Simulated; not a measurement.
Reaction (redistribution): `[SiH3]N[SiH2]O[SiH3]` + `O[SiH2]C(O)[SiH3]` → `O[SiH2][SiH2]O[SiH3]` + `OC([SiH3])N[SiH3]`

Computed with an electronic-structure code on PBE0-D4/def2-TZVP structures; ΔE is electronic, products minus reactants. CCSD(T)/CBS adds triple-zeta CCSD(T) − MP2 to the extrapolated MP2 energy (def2 sets, frozen cores). DFT in def2-TZVPP. B3LYP here is the variant with VWN-RPA as its local correlation; programs differ in this. Each species was taken in one conformer, which may not be the lowest.

Is it downhill or uphill in electronic energy at CCSD(T)/CBS, and by how much? (Estimate.)

Computed: Uphill: ΔE = +141.9 kJ/mol.

What do these levels give: PBE0-D4, B3LYP-D4, ωB97M-V, B2PLYP, B3LYP, HF/def2-TZVPP, CCSD(T)/def2-TZVPP, HF/def2-QZVPP, MP2/def2-QZVPP, HF/CBS(def2), MP2/CBS(def2), CCSD/CBS(def2)? (An estimate is asked.)

The program gave: PBE0-D4 124.2, B3LYP-D4 131.5, ωB97M-V 144.1, B2PLYP 138.2, B3LYP 129.8, HF/def2-TZVPP 146.1, CCSD(T)/def2-TZVPP 139.8, HF/def2-QZVPP 147.5, MP2/def2-QZVPP 151.2, HF/CBS(def2) 147.8, MP2/CBS(def2) 151.6, CCSD/CBS(def2) 143.4 kJ/mol.

Largest T1 diagnostic among the species: 0.012.

From PBE to PBE0 (25 % exact exchange), in def2-TZVPP and without D4, ΔE moves by +9.3 kJ/mol.

Wall-clock times of runs on species here: CCSD(T)/def2-TZVPP single point (4 runs), 13 s to 16 min each. They ran on 2 to 4 threads of AMD EPYC 7R13 or Arm Neoverse V1, plus one NVIDIA H100 GPU for one of the runs. Shared hosts and GPUs; development build.
